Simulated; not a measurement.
Ac24+, 65 electrons, occupied as [Kr] 4d10 4f14 5s2 5p3.

All-electron calculation, scalar-relativistic Kohn-Sham, LDA (Slater exchange, VWN5 correlation), spin-polarised, spherical densities, finite nucleus; open shells are filled with parallel spins first (spin-orbit coupling, left out, can overturn this in heavy ions); Fermi nuclear charge, rms radius 5.6697 fm. Program: a radial shooting solver on a logarithmic mesh with Libxc functionals.

Energy parts (eV):
part                       energy
total                  -692531.68
kinetic                 803692.67
electron-nucleus      -1705132.02
Hartree                 220034.84
exchange-correlation    -11127.17

Orbitals (lengths in bohr, moments of r in powers of bohr):
orbital  occ.  eigenvalue (eV)      <r>
1s up       1        -107516.5  0.01434
1s down     1        -107515.5  0.01434
2s up       1        -20340.61  0.06023
2s down     1        -20340.05  0.06023
2p up       3        -17195.97  0.05562
2p down     3        -17195.22  0.05562
3s up       1        -5508.001   0.1553
3s down     1        -5507.387   0.1553
3p up       3        -4626.400   0.1587
3p down     3        -4625.734   0.1586
3d up       5        -3820.312   0.1440
3d down     5        -3819.673   0.1440
4s up       1        -1792.091   0.3363
4s down     1        -1791.055   0.3362
4p up       3        -1501.495   0.3600
4p down     3        -1500.332   0.3597
4d up       5        -1195.542   0.3726
4d down     5        -1194.210   0.3721
4f up       7        -866.7466   0.3678
4f down     7        -865.2963   0.3668
5s up       1        -788.2652   0.6669
5s down     1        -782.3948   0.6656
5p up       3        -687.3806   0.7237
5p down     0        -681.1063   0.7231
5d up       0        -572.9691   0.7876
5d down     0        -566.7054   0.7885
6s up       0        -446.4218    1.127
6s down     0        -442.9867    1.133

The highest occupied level is 5p up at -687.38 eV. The density falls to 0.001 e/bohr^3 at r = 1.56 bohr. The spin density at the nucleus is -69.10 e/bohr^3 (1s -22.28, 2s 5.62, 3s 5.22, 4s -4.17, 5s -53.49). Spin moment in Bohr magnetons: 3. For comparison, the ionisation energy in NIST's Atomic Spectra Database is 710 eV (theoretical). In exact Kohn-Sham theory the highest level is minus the ionisation energy, but local and semilocal functionals leave it too shallow, through self-interaction and a potential that decays too fast; potentials with the right tail come closer. Summed over all electrons, <r^2> = 8.174 bohr^2, which gives a Langevin (diamagnetic) susceptibility term of -6.47 x 10^-6 cm^3/mol.

The calculation behind this took 0.22 s of wall time on one thread (processor not recorded).
